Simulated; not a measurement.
# Energy profile

The step: C₃H₉B ([CH3][B]([CH3])[CH3]) + C₂H₃N (CC#N) → C₅H₁₂BN ([CH3][B]([CH3])[N][C]([CH3])[CH3]); bonds formed: B1–N5, C2–C6; bonds broken: B1–C2 (atoms numbered as in the saddle structure below).

```json
{"atom": "B1", "x (Å)": "-0.2790", "y (Å)": "0.5063", "z (Å)": "0.5340"}
{"atom": "C2", "x (Å)": "-0.4298", "y (Å)": "-1.1058", "z (Å)": "-0.3151"}
{"atom": "C3", "x (Å)": "-1.5928", "y (Å)": "1.3103", "z (Å)": "0.1246"}
{"atom": "C4", "x (Å)": "-0.0071", "y (Å)": "0.1406", "z (Å)": "2.0611"}
{"atom": "N5", "x (Å)": "1.0223", "y (Å)": "1.2170", "z (Å)": "-0.1015"}
{"atom": "C6", "x (Å)": "1.0328", "y (Å)": "0.1926", "z (Å)": "-0.7286"}
{"atom": "C7", "x (Å)": "1.7677", "y (Å)": "-0.5394", "z (Å)": "-1.7734"}
{"atom": "H8", "x (Å)": "0.2679", "y (Å)": "-1.9128", "z (Å)": "-0.0916"}
{"atom": "H9", "x (Å)": "-1.3154", "y (Å)": "-1.2765", "z (Å)": "0.3006"}
{"atom": "H10", "x (Å)": "-0.7562", "y (Å)": "-1.1567", "z (Å)": "-1.3538"}
{"atom": "H11", "x (Å)": "-1.7125", "y (Å)": "1.4236", "z (Å)": "-0.9576"}
{"atom": "H12", "x (Å)": "-1.5555", "y (Å)": "2.3183", "z (Å)": "0.5498"}
{"atom": "H13", "x (Å)": "-2.4992", "y (Å)": "0.8286", "z (Å)": "0.5067"}
{"atom": "H14", "x (Å)": "0.8804", "y (Å)": "-0.4838", "z (Å)": "2.2060"}
{"atom": "H15", "x (Å)": "0.1497", "y (Å)": "1.0581", "z (Å)": "2.6372"}
{"atom": "H16", "x (Å)": "-0.8560", "y (Å)": "-0.3857", "z (Å)": "2.5105"}
{"atom": "H17", "x (Å)": "1.1346", "y (Å)": "-0.7270", "z (Å)": "-2.6411"}
{"atom": "H18", "x (Å)": "2.1368", "y (Å)": "-1.4946", "z (Å)": "-1.3998"}
{"atom": "H19", "x (Å)": "2.6114", "y (Å)": "0.0868", "z (Å)": "-2.0679"}
```

Electronic energies by CCSD(T) at an estimated basis limit (MP2 extrapolated from triple and quadruple zeta, plus CCSD(T) − MP2 in triple zeta), on PBE0-D4/def2-TZVP structures; C₅H₁₂BN, singlet; no counterpoise correction. Computed with an electronic-structure code (basis: def2-TZVPP and def2-QZVPP); correlated methods freeze the cores. Extrapolation: Hartree–Fock as exp(−7.88 √X), correlation as X^−2.97.

Give the profile in eV, counted from the separated reactants. (Judge from chemistry; the value comes from the calculation.)

The calculation gives:
```tsv
point	eV
separated: C₃H₉B (linked as [CH3][B]([CH3])[CH3]; B1, C2, C3, C4, H8, H9, H10, H11, H12, H13, H14, H15, H16; singlet) + C₂H₃N (linked as [CH3][C][N]; N5, C6, C7, H17, H18, H19; singlet)	0.000
start structure	-0.139
saddle	1.188
end structure	-1.219
```

The T1 diagnostic stays at or below 0.013.

For scale, one of the runs: CCSD(T)/def2-TZVPP, 385 basis functions, launched by `dft run in.yaml --threads 4 --pin off --events-out ev --progress --plain --max-ram 46080MiB --backend cuda --devices 0, --max-vram 37GiB`. Time: 21 s of wall clock on 4 CPU threads of an AMD EPYC 7R13 and a share of one NVIDIA H100; the host was shared. Peak host memory: 1.6 GiB.
